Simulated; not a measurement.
The numbers below are computed, except where a source is named.
Species: Db V. Configuration: [Rn] 5f14 6d1 (the NIST ground configuration). Level of theory: scalar-relativistic Kohn-Sham, OLYP, spin-polarised, spherical densities, finite nucleus; open shells are filled with parallel spins first (spin-orbit coupling, left out, can overturn this in heavy ions); Fermi nuclear charge, rms radius 5.96 fm (estimated from 0.836 A^(1/3) + 0.57 fm) (a radial shooting solver on a logarithmic mesh with Libxc functionals).

Local quantities along the radius. ELF = 1/(1 + alpha^2) is the electron localisation function; alpha = (tau - tau_W)/tau_unif compares the Pauli kinetic energy density with that of the uniform gas (summed over spins). tau is taken from the large components.

```
   r/bohr * ELF (the largest magnitude, 0.999, reaches the edge; | marks zero)
 0.001404 |                                                      *
 0.001635 |                                                      *
 0.001918 |                                                      *
 0.002233 |                                                      *
   0.0026 |                                                      *
 0.003027 |                                                      *
 0.003552 |                                                      *
 0.004135 |                                                      *
 0.004814 |                                                     *
 0.005649 |                                                    *
 0.006576 |                                                   *
 0.007656 |                                               *
 0.008912 |                                         *
  0.01046 |                                *
  0.01218 |                       *
  0.01417 |                  *
  0.01663 |                  *
  0.01936 |                      *
  0.02254 |                             *
  0.02624 |                                    *
   0.0308 |                                        *
  0.03585 |                                        *
  0.04174 |                                    *
  0.04898 |                           *
  0.05702 |                   *
  0.06638 |                   *
  0.07728 |                          *
  0.09069 |                                   *
   0.1056 |                                     *
   0.1229 |                                 *
   0.1442 |                      *
   0.1679 |                 *
   0.1955 |                        *
   0.2276 |                                   *
    0.267 |                                      *
   0.3109 |                                 *
   0.3619 |                    *
   0.4247 |               *
   0.4944 |                         *
   0.5756 |                                  *
   0.6701 |                                 *
   0.7864 |                             *
   0.9155 |                         *
    1.066 |                         *
    1.251 |                            *
    1.456 |                            *
    1.695 |                        *
    1.973 |                *
    2.316 |       *
    2.696 |  *
    3.138 |*
    3.683 *
    4.287 *
    4.991 *
    5.811 *
```

On this mesh the ELF has minima near r = 0.017, 0.066, 0.17, 0.42, 0.92 bohr, which separate the shells, and maxima near 0.031 (0.74), 0.11 (0.70), 0.27 (0.71), 0.58 (0.63), 1.5 (0.53).

The calculation behind this took 0.51 s of wall time on one thread (processor not recorded).
